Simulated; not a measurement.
Values are calculated unless marked as measured or tabulated.
Species: Sr III. Configuration: [Kr] (the NIST ground configuration). Code: a radial shooting solver on a logarithmic mesh with Libxc functionals. Model: Dirac Kohn-Sham, PBE, spin-unpolarised, spherical densities, finite nucleus; Fermi nuclear charge, rms radius 4.224 fm.

Spin-orbit splittings of the eigenvalues, e(l+1/2) - e(l-1/2), with zeta = 2 splitting/(2l+1) and mean radii in bohr:

| shell | occ. | splitting (eV) | zeta (eV) | <r> j=l-1/2 | <r> j=l+1/2 |
|---|---|---|---|---|---|
| 2p | 6 | 68.41 | 45.61 | 0.1475 | 0.1517 |
| 3p | 6 | 10.49 | 6.992 | 0.4913 | 0.5017 |
| 3d | 10 | 1.831 | 0.7323 | 0.4960 | 0.4997 |
| 4p | 6 | 1.182 | 0.7883 | 1.527 | 1.559 |
| 4d | 0 | 0.08465 | 0.03386 | 2.422 | 2.437 |

Time and hardware: the run behind this took 0.11 s (wall time) on one thread (processor not recorded).
